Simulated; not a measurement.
```yaml
crystal:
  periodic: [false, false, false]
  atoms:
    - {symbol: Sn, position_ang: [0.873507, -2.548530, -0.082366]}
    - {symbol: Sn, position_ang: [-0.154809, 0.461912, -1.935171]}
    - {symbol: Sn, position_ang: [1.426583, 0.528554, 1.879136]}
    - {symbol: Sn, position_ang: [-1.900984, -0.933297, 0.678894]}
    - {symbol: O, position_ang: [-0.696776, -1.439351, -1.061079]}
    - {symbol: O, position_ang: [0.314822, 1.463466, 0.097360]}
    - {symbol: O, position_ang: [-2.157383, 0.851923, -0.954730]}
    - {symbol: O, position_ang: [2.301701, -0.879905, -0.801656]}
    - {symbol: O, position_ang: [-1.949444, 2.024726, -0.154677]}
    - {symbol: O, position_ang: [2.781277, -0.035434, 0.085951]}
    - {symbol: O, position_ang: [-1.055419, 1.660670, 0.804060]}
    - {symbol: O, position_ang: [0.216934, -1.154743, 1.444298]}
basis:
  gaussian: {orbitals: def2-TZVP}
magnetization: {spin_polarized: true, initial_magnetization: 2}
hamiltonian: {xc: pbe0, dispersion: d4}
scf: {omitted_lower_state_checks: [starts]}
output: {orbitals: {seedname: orbitals}}
```

```sh
$ dft run in.yaml --threads 4 --pin off --events-out ev --progress --plain --max-ram 6963MiB
```

Task: Does this run fit into the memory that it is given?

Result: No. It has 448 basis functions, and the program plans for 9 GiB where 7 GiB are given.

The PBE0-D4/def2-TZVP single point behind this (12 atoms in its input) lasted 3.5 s of wall time on 4 threads of AMD EPYC 9R45. The host was shared with other jobs. The program was a development build.
